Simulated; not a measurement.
Consider the ligand exchange at the Si–N bond: `N[SiH](O)O` + CH₃NH₂ → `CN[SiH](O)O` + NH₃.

Computed with an electronic-structure code on PBE0-D4/def2-TZVP structures; ΔE is electronic, products minus reactants. CCSD(T)/CBS adds triple-zeta CCSD(T) − MP2 to the extrapolated MP2 energy (def2 sets, frozen cores). This one scheme is used for every species. DFT in def2-TZVPP. One conformer a species, not always the lowest.

Problem. Is it downhill or uphill in electronic energy at CCSD(T)/CBS, and by how much? (An estimate is asked.)

Solution. Computed: Downhill: ΔE = -4.1 kJ/mol.

Problem. What do these levels give: PBE0-D4, PBE, PBE0, CCSD(T)/def2-TZVPP, MP2/CBS(def2), CCSD/CBS(def2)? (Best estimate.)

Solution. Computed: PBE0-D4 -3.8, PBE -0.6, PBE0 -0.8, CCSD(T)/def2-TZVPP -3.6, MP2/CBS(def2) -4.7, CCSD/CBS(def2) -3.4 kJ/mol.

Largest T1 diagnostic among the species: 0.011.

The D4 term adds −5.0 kJ/mol with B3LYP and −3.0 kJ/mol with PBE0; it sums over pairs of atoms, weighted by their polarisabilities, and B3LYP, whose exchange is more repulsive, gets the larger term. In def2-TZVPP, CCSD(T) changes the Hartree–Fock value by −4.7 kJ/mol (the triples alone add −0.7 kJ/mol) and MP2 changes it by −5.3 kJ/mol.

B3LYP here is the variant with VWN-RPA as its local correlation; programs differ in this.

Wall-clock times of runs on species here (4 to 12 atoms): PBE0-D4/def2-TZVPP single point (4 runs), 0.46 to 3 s each on 2 to 4 threads; PBE0-D4/def2-TZVP vibrational analysis (3 runs), 7.5 s to 1.7 min each on 2 threads. They ran on AMD EPYC 7R13 or Arm Neoverse V1 (where recorded). Some hosts were shared with other jobs. The program was a development build.
